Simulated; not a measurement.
All-electron atom: Th XLII in [Kr] 4d10 4f3 (the NIST ground configuration). Calculated with a radial shooting solver on a logarithmic mesh with Libxc functionals: scalar-relativistic Kohn-Sham, SCAN, spin-polarised, spherical densities, finite nucleus; open shells are filled with parallel spins first (spin-orbit coupling, left out, can overturn this in heavy ions); meta-GGA in the generalised Kohn-Sham scheme; Fermi nuclear charge, rms radius 5.7848 fm.

Normalised radial functions P(r) = r R(r), r in bohr:

| r | 4s down |
|---|---|
| 0.001637 | 0.3906 |
| 0.002081 | 0.4446 |
| 0.002645 | 0.4981 |
| 0.003362 | 0.5463 |
| 0.004309 | 0.5829 |
| 0.005477 | 0.5950 |
| 0.006963 | 0.5708 |
| 0.008852 | 0.4947 |
| 0.01125 | 0.3516 |
| 0.01431 | 0.1326 |
| 0.01819 | -0.1565 |
| 0.02312 | -0.4809 |
| 0.02939 | -0.7674 |
| 0.03736 | -0.9021 |
| 0.0475 | -0.7602 |
| 0.06038 | -0.2751 |
| 0.07676 | 0.4604 |
| 0.09758 | 1.1268 |
| 0.124 | 1.2669 |
| 0.1577 | 0.5849 |
| 0.2021 | -0.7449 |
| 0.2569 | -1.8608 |
| 0.3266 | -2.1092 |
| 0.4151 | -1.5061 |
| 0.5278 | -0.6931 |
| 0.6709 | -0.1948 |
| 0.8529 | -0.0302 |
| 1.084 | -0.0023 |

4s down: eigenvalue -2827.1 eV, 3 radial nodes at r = 0.0161, 0.0664, 0.177 bohr, <r> = 0.316 bohr, 90 % of the charge inside 0.449 bohr.

Empty levels of this run are not shown, since the potential may be unsettled where no density lies.

Time and hardware: the run behind this took 0.26 s on one thread (processor not recorded).
